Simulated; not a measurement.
`FC(F)(F)C[O][Ge]([F])([O]CC(F)(F)F)[O]CC(F)(F)F`, 26 atoms. The species carries charge 0 and has multiplicity 1. Correlated methods include outer-core shells of Ge, which these sets cover unevenly. Scalar relativity is left out up to krypton. All runs use 11 threads of an AMD EPYC 7R13 on a shared host and a whole NVIDIA H100 80 GB. Correlated methods freeze the cores.

(1) How many basis functions does each run have, and how long does it take? RKS ωB97M-V/def2-QZVPP energy; RHF-CCSD(T)/def2-SVP energy; RKS r2SCAN0-D4/def2-TZVPP energy; RHF-MP2/def2-TZVPP energy; RKS ωB97M-V/def2-SVP energy; RKS B2PLYP (frozen core)/def2-TZVPP energy; direct RPA on PBE orbitals/def2-TZVPP energy; RKS PBE-D4/def2-TZVPP energy and forces; RKS PBE0-D4/def2-SVP energy; RHF-MP2/def2-QZVPP energy; RKS PBE0-D4/def2-QZVPP energy; RKS SPW92 (LDA)/def2-TZVPP energy. (Best estimate.)

Answers

(1) Computed: Other jobs shared the machine, so times are rough.

```
                                level                job  functions  wall time  peak host memory (GiB)
            RKS r2SCAN0-D4/def2-TZVPP             energy        721      7.5 s                     2.3
                 RKS PBE0-D4/def2-SVP             energy        328      8.5 s                     2.3
           RKS SPW92 (LDA)/def2-TZVPP             energy        721       14 s                     1.3
                RKS PBE-D4/def2-TZVPP  energy and forces        721       16 s                     1.3
  RKS B2PLYP (frozen core)/def2-TZVPP             energy        721       16 s                     4.9
                 RKS ωB97M-V/def2-SVP             energy        328       17 s                     2.3
                   RHF-MP2/def2-TZVPP             energy        721       18 s                     2.3
direct RPA on PBE orbitals/def2-TZVPP             energy        721       22 s                     4.9
               RKS PBE0-D4/def2-QZVPP             energy       1352       25 s                     2.3
               RKS ωB97M-V/def2-QZVPP             energy       1352       28 s                     2.3
                   RHF-MP2/def2-QZVPP             energy       1352       29 s                     2.5
                 RHF-CCSD(T)/def2-SVP             energy        328       43 s                     2.3
```
